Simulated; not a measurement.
U3+, 89 electrons, occupied as [Rn] 6d1.5 7p1.5 (fractional occupations, a model configuration). Method: scalar-relativistic Kohn-Sham, BLYP, spin-polarised, spherical densities, point nucleus; open shells are filled with parallel spins first (spin-orbit coupling, left out, can overturn this in heavy ions); computed with a radial shooting solver on a logarithmic mesh with Libxc functionals.

Normalised radial functions P(r) = r R(r), r in bohr:

r         6p down  6d down    7p up
0.001193   0.0032   0.0000   0.0015
0.0014     0.0041   0.0000   0.0019
0.001643   0.0053   0.0000   0.0024
0.001928   0.0068   0.0001   0.0031
0.002245   0.0086   0.0001   0.0040
0.002634   0.0111   0.0001   0.0051
0.003091   0.0142   0.0002   0.0066
0.003599   0.0180   0.0003   0.0083
0.004223   0.0230   0.0004   0.0106
0.004956   0.0292   0.0007   0.0135
0.005769   0.0365   0.0010   0.0168
0.00677    0.0460   0.0015   0.0212
0.007945   0.0574   0.0023   0.0265
0.009324   0.0710   0.0035   0.0327
0.01085    0.0860   0.0051   0.0396
0.01274    0.1037   0.0076   0.0478
0.01495    0.1230   0.0112   0.0567
0.0174     0.1416   0.0160   0.0653
0.02042    0.1599   0.0230   0.0737
0.02396    0.1743   0.0327   0.0803
0.0279     0.1811   0.0450   0.0835
0.03274    0.1771   0.0616   0.0816
0.03842    0.1570   0.0823   0.0723
0.04509    0.1172   0.1065   0.0539
0.05249    0.0599   0.1317   0.0275
0.06159   -0.0183   0.1574  -0.0086
0.07228   -0.1061   0.1777  -0.0491
0.08415   -0.1840   0.1858  -0.0849
0.09875   -0.2393   0.1754  -0.1103
0.1159    -0.2447   0.1386  -0.1125
0.1349    -0.1885   0.0764  -0.0864
0.1583    -0.0650  -0.0139  -0.0291
0.1858     0.1003  -0.1162   0.0472
0.218      0.2581  -0.2069   0.1196
0.2538     0.3447  -0.2562   0.1586
0.2978     0.3199  -0.2446   0.1454
0.3495     0.1622  -0.1573   0.0706
0.4069    -0.0756  -0.0145  -0.0403
0.4775    -0.3355   0.1647  -0.1589
0.5603    -0.5009   0.3215  -0.2294
0.6523    -0.4941   0.3999  -0.2157
0.7655    -0.2918   0.3707  -0.1080
0.8983     0.0597   0.2202   0.0648
1.054      0.4526  -0.0229   0.2409
1.227      0.7564  -0.2889   0.3478
1.44       0.9226  -0.5434   0.3467
1.69       0.9091  -0.7167   0.2145
1.968      0.7649  -0.7779  -0.0054
2.309      0.5474  -0.7351  -0.2738
2.71       0.3355  -0.6111  -0.5040
3.154      0.1809  -0.4552  -0.6295
3.702      0.0788  -0.2911  -0.6335
4.344      0.0278  -0.1597  -0.5229
5.098      0.0078  -0.0739  -0.3566
5.935      0.0018  -0.0296  -0.2065
6.964      0.0003  -0.0091  -0.0944
8.173      0.0000  -0.0021  -0.0341
9.514      0.0000  -0.0004  -0.0101
11.17      0.0000  -0.0001  -0.0021

6p down: eigenvalue -56.516 eV, 4 radial nodes at r = 0.0595, 0.169, 0.389, 0.877 bohr, <r> = 1.67 bohr, 90 % of the charge inside 2.37 bohr. 6d down (empty): eigenvalue -29.015 eV, 3 radial nodes at r = 0.155, 0.412, 1.04 bohr, <r> = 2.25 bohr, 90 % of the charge inside 3.26 bohr. 7p up: eigenvalue -20.167 eV, 5 radial nodes at r = 0.0594, 0.169, 0.386, 0.849, 1.96 bohr, <r> = 3.62 bohr, 90 % of the charge inside 5.05 bohr.

The calculation behind this took 0.39 s of wall time on one thread (processor not recorded).
